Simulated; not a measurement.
The numbers below are computed, except where a source is named.
Problem. These are the eigenvalues of the occupied orbitals of an atom or ion with whole-number occupations (eV). Code: a radial shooting solver on a logarithmic mesh with Libxc functionals. Model: scalar-relativistic Kohn-Sham, r2SCAN, spin-polarised, spherical densities, finite nucleus; meta-GGA in the generalised Kohn-Sham scheme; Fermi nuclear charge, rms radius of each element as measured or else 0.836 A^(1/3) + 0.57 fm.

1s down: -113039.6
1s up: -113039.6
2s down: -21102.08
2s up: -21102.08
2p down: -17607.52
2p up: -17607.52
3s up: -5338.622
3s down: -5338.393
3p up: -4362.069
3p down: -4361.833
3d up: -3496.082
3d down: -3495.906
4s up: -1375.190
4s down: -1375.074
4p up: -1054.820
4p down: -1054.740
4d up: -725.0350
4d down: -724.9403
4f up: -374.2974
4f down: -374.1020
5s up: -321.2127
5s down: -320.5270
5p up: -223.3084
5p down: -222.3033
5d up: -117.6328
5d down: -116.2649
6s up: -69.4001
6s down: -68.0165
6p up: -45.3021
6p down: -44.2363
5f up: -24.3799

Which element is it, and in what charge state? The configuration may be excited. Open shells, if any, are filled with parallel spins first.

Solution. Z = 91, protactinium, charge +3: Pa3+ in [Rn] 5f2. The list shows which subshells hold electrons but not how many an open one holds; the 1s level, -4154.1 hartree, gives Z - s = 91.1 by -(Z - s)^2/2, which with screening and relativity narrows Z to a few neighbours, and the depths of the outer levels then fix element, charge and occupations together.

Run time: the run behind this took 0.41 s of wall time on one thread of Arm Neoverse N1. The host was shared, so the time is rough.
